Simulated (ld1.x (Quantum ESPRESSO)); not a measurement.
At (Z = 85) TM: all-electron and pseudo phase curves

At (Z = 85), norm-conserving Troullier–Martins (Kleinman–Bylander form), made with ld1.x (Quantum ESPRESSO) 7.5 (revPBE, fully relativistic). Core [Xe] 4f14 5d10, reference 6s2 6p5. Waves: 6s (bound): rc 1.65 bohr; 6p (bound): rc 1.65 bohr. Local part: the p channel. Core correction: none.

Open shells are filled in proportion to 2j + 1 (rel_dist='average').

The phase is arctan(r·u′/u) with u = r·R(r), unwrapped; energies in Ry, scanned from -3 to 5 Ry. A pole is an energy at which the radial function vanishes at the test radius. The pseudo phase is shifted by a multiple of π to meet the all-electron one at the reference energy, and phase errors are pseudo minus all-electron; the curves can meet again beyond the range given. Levels narrower than the energy grid can be missing from the lists of poles.

```
channel  radius (bohr)  reference energy (Ry)  poles, all-electron  poles, pseudo  unbroken range about the reference energy with phases within 0.05 rad  phase error 1 Ry above the reference energy (rad)
      s           1.80                  -1.41                 4.29           4.35                                                        the whole range                                             +0.001
   p1/2           1.80                  -0.65                 none           3.23                                       not even at the reference energy                                             +0.818
   p3/2           1.80                  -0.43                 none           3.23                                       not even at the reference energy                                             -0.203
```

Note: ghost state, extra bound levels that the all-electron valence spectrum of the same l lacks: s at -131.8 eV. A true bound ghost makes a file unfit for plane-wave use. The potential misses its own reference levels by up to 2.4 eV, so it is not fit for use.

Phases in the p3/2 channel:

```
E (Ry)  all-electron  pseudo
 -3.00         1.241   1.194
 -2.76         1.225   1.178
 -2.52         1.208   1.160
 -2.28         1.188   1.139
 -2.04         1.166   1.116
 -1.80         1.141   1.089
 -1.56         1.112   1.058
 -1.32         1.078   1.022
 -1.08         1.040   0.979
 -0.84         0.994   0.928
 -0.60         0.938   0.865
 -0.36         0.871   0.787
 -0.12         0.789   0.688
  0.12         0.686   0.561
  0.36         0.558   0.398
  0.60         0.400   0.191
  0.84         0.210  -0.057
  1.08        -0.006  -0.325
  1.32        -0.231  -0.582
  1.56        -0.443  -0.803
  1.80        -0.628  -0.982
  2.04        -0.781  -1.125
  2.28        -0.905  -1.240
  2.52        -1.004  -1.337
  2.76        -1.083  -1.421
  3.00        -1.148  -1.499
  3.24        -1.202  -1.573
  3.48        -1.247  -1.651
  3.72        -1.285  -1.737
  3.96        -1.317  -1.840
  4.20        -1.345  -1.973
  4.44        -1.370  -2.161
  4.68        -1.392  -2.438
  4.92        -1.411  -2.834
```

The calculation behind this took 2 s of wall time on one thread (processor not recorded).
